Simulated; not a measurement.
Input:

Input:
```yaml
crystal:
  periodic: [false, false, false]
  atoms:
    - {symbol: Te, position_ang: [0.00000000, 0.00000000, 0.00000000]}
    - {symbol: Cl, position_ang: [0.00000000, 0.00000000, 2.60950906]}
    - {symbol: Cl, position_ang: [-0.00000000, -0.00000000, -2.60950906]}
basis:
  gaussian:
    orbitals: def2-TZVPP
hamiltonian:
  xc: pbe
total_charge: -1
magnetization: {spin_polarized: true, initial_magnetization: 1}
correlation: {method: rpa, electrons: outside_noble_gas}
```

**Question.** Which total energy does the run end on?

**Answer.** -1186.94492 Eh (RPA@PBE/def2-TZVPP). The basis has 134 functions.
